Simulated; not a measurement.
Input:

Input:
```yaml
crystal:
  periodic: [false, false, false]
  atoms:
    - {symbol: C, position_ang: [0.14388870, -0.07978109, 1.14411330]}
    - {symbol: Br, position_ang: [0.90124617, 1.39283035, -0.11631489]}
    - {symbol: Br, position_ang: [-0.92591281, -1.37915359, -0.07981882]}
basis:
  gaussian:
    orbitals: STO-3G
hamiltonian:
  xc: {name: PBE0}
total_charge: -1
magnetization: {spin_polarized: true, initial_magnetization: 1}
```

### Question
Which total energy does the run end on?

### Answer
-5128.97994 Eh (PBE0/STO-3G). The basis has 41 functions.
